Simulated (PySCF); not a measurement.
ethylenediamine (C2H8N2), singlet, geometry from GFN2-xTB. Base run: PySCF with MP2/STO-3G.

The PySCF input:
```python
from pyscf import gto, scf, mp

mol = gto.M(
    atom='''
N     1.803892    0.386268   -0.224428
C     0.556944    0.177002    0.492213
C    -0.554922   -0.184469   -0.491756
N    -1.759348   -0.550724    0.234509
H     2.552318    0.599947    0.425329
H     1.714755    1.170961   -0.862384
H     0.238868    1.053641    1.084956
H     0.696963   -0.659102    1.180802
H    -0.234142   -1.049638   -1.076059
H    -0.702784    0.659142   -1.189946
H    -2.493257   -0.818000   -0.411963
H    -2.096663    0.239043    0.775954
''',
    basis='sto-3g',
    charge=0,
    spin=0,
    verbose=4,
)

mf = scf.RHF(mol)
mf.kernel()

pt = mp.MP2(mf)
pt.kernel()
print('E(MP2) = %.10f' % pt.e_tot)
```

Each row names what was changed in the base input (with any setting that the change needs).

```
change                         ΔE vs base (kcal/mol)  SCF-reference <S^2>  SCF cycles  SCF-reference dipole (D)
-----------------------------  ---------------------  -------------------  ----------  ------------------------
base                                           0.000                0.000           8                      2.31
charge = 1; multiplicity = 4                   393.3                3.772          13                         -
charge = -1; multiplicity = 2                  336.0                0.761          14                         -
charge = 0; multiplicity = 5                   574.5                6.009          23                      0.90
charge = 1; multiplicity = 2                   149.3                0.761          14                         -
charge = 2; multiplicity = 1                       …                0.000          12                         -
reference = unrestricted                       0.000                0.000           9                      2.31
charge = 0; multiplicity = 3                   292.7                2.020          16                      1.79
```

Task: What belongs in the gaps?

Result: 
- charge = 2; multiplicity = 1, ΔE vs base (kcal/mol): 415.9

Open shells are given as the SCF converged; they aren't shown to be the lowest states, and a large step between rows can be another state.

All states are at the same geometry, so the differences are vertical. Another spin state of an ion may lie lower. The dication was run as a closed-shell RHF singlet, a poor reference when the two holes can sit on separate nitrogen lone pairs: MP2 puts its ΔE far below the SCF value, and so large a correction makes the number unreliable as a double ionisation energy. Anions depend strongly on diffuse functions, and one that lies above the neutral species isn't bound at this level. A row whose <S^2> is well above S(S+1) is a mixture of spin states.
